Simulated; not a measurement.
All-electron atom: the cobalt ion Co+ in [Ar] 3d7.5 4d0.5 (fractional occupations, a model configuration). All-electron calculation, Dirac Kohn-Sham, BLYP, spin-unpolarised, spherical densities, finite nucleus; open shells are shared between the two j in proportion to 2j + 1; Fermi nuclear charge, rms radius 3.7875 fm. Program: a radial shooting solver on a logarithmic mesh with Libxc functionals.

Unscreened Slater integrals over Kohn-Sham orbitals (eV). Large and small components are both included.

| integral | value |
|---|---|
| F0(4d5/2,4d5/2) | 3.8784 |
| F2(4d5/2,4d5/2) | 2.0258 |
| F4(4d5/2,4d5/2) | 1.3309 |
| F0(4d5/2,4d3/2) | 3.8821 |
| F2(4d5/2,4d3/2) | 2.0277 |
| G2(4d5/2,4d3/2) | 2.0276 |
| G4(4d5/2,4d3/2) | 1.3319 |
| F0(4d5/2,3d5/2) | 5.2270 |
| F2(4d5/2,3d5/2) | 0.56035 |
| F4(4d5/2,3d5/2) | 0.22396 |
| G0(4d5/2,3d5/2) | 0.27236 |
| G2(4d5/2,3d5/2) | 0.23574 |
| G4(4d5/2,3d5/2) | 0.16238 |
| F0(4d5/2,3d3/2) | 5.2289 |
| F2(4d5/2,3d3/2) | 0.55731 |
| G2(4d5/2,3d3/2) | 0.23537 |
| G4(4d5/2,3d3/2) | 0.16198 |
| F0(4d3/2,4d3/2) | 3.8859 |
| F2(4d3/2,4d3/2) | 2.0295 |
| F0(4d3/2,3d5/2) | 5.2335 |
| F2(4d3/2,3d5/2) | 0.55987 |
| G2(4d3/2,3d5/2) | 0.23306 |
| G4(4d3/2,3d5/2) | 0.16074 |
| F0(4d3/2,3d3/2) | 5.2354 |
| F2(4d3/2,3d3/2) | 0.55679 |
| G0(4d3/2,3d3/2) | 0.26919 |
| G2(4d3/2,3d3/2) | 0.23306 |
| F0(3d5/2,3d5/2) | 23.649 |
| F2(3d5/2,3d5/2) | 10.600 |
| F4(3d5/2,3d5/2) | 6.5316 |
| F0(3d5/2,3d3/2) | 23.723 |
| F2(3d5/2,3d3/2) | 10.635 |
| G2(3d5/2,3d3/2) | 10.627 |
| G4(3d5/2,3d3/2) | 6.5486 |
| F0(3d3/2,3d3/2) | 23.797 |
| F2(3d3/2,3d3/2) | 10.671 |

The run behind this took 0.14 s on one thread (processor not recorded).
